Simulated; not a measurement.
All-electron atom: Rf in [Rn] 5f14 6d2 7s2. All-electron calculation, scalar-relativistic Kohn-Sham, SCAN, spin-unpolarised, spherical densities, finite nucleus; meta-GGA in the generalised Kohn-Sham scheme; Fermi nuclear charge, rms radius 5.95 fm (estimated from 0.836 A^(1/3) + 0.57 fm). Program: a radial shooting solver on a logarithmic mesh with Libxc functionals.

Unscreened Slater integrals over Kohn-Sham orbitals (eV).

F0(6d,6d): 9.1184
F2(6d,6d): 4.5236
F4(6d,6d): 2.9104
F0(6d,7s): 8.1083
G2(6d,7s): 3.3100
F0(6d,5f): 12.012
F2(6d,5f): 3.1005
F4(6d,5f): 1.4950
G1(6d,5f): 1.3847
G3(6d,5f): 1.0729
G5(6d,5f): 0.81762
F0(6d,6p): 11.350
F2(6d,6p): 4.8742
G1(6d,6p): 5.1192
G3(6d,6p): 3.1627
F0(7s,7s): 7.5378
F0(7s,5f): 9.7224
G3(7s,5f): 0.43441
F0(7s,6p): 9.3383
G1(7s,6p): 0.99648
F0(5f,5f): 26.331
F2(5f,5f): 13.096
F4(5f,5f): 8.5876
F6(5f,5f): 6.3231
F0(5f,6p): 19.316
F2(5f,6p): 8.0049
G2(5f,6p): 4.7009
G4(5f,6p): 3.5289
F0(6p,6p): 16.624
F2(6p,6p): 9.0825

Derived for the open shells (J is the average intra-shell exchange parameter used in DFT+U). 6d: Racah B = F2/49 - 5 F4/441 = 0.05932 eV, C = 35 F4/441 = 0.2310 eV, C/B = 3.89, F4/F2 = 0.643, J = (F2 + F4)/14 = 0.5310 eV.

Time and hardware: the calculation behind this took 0.23 s of wall time on one thread of Arm Neoverse N1. The host was shared with other jobs, which can slow a run.
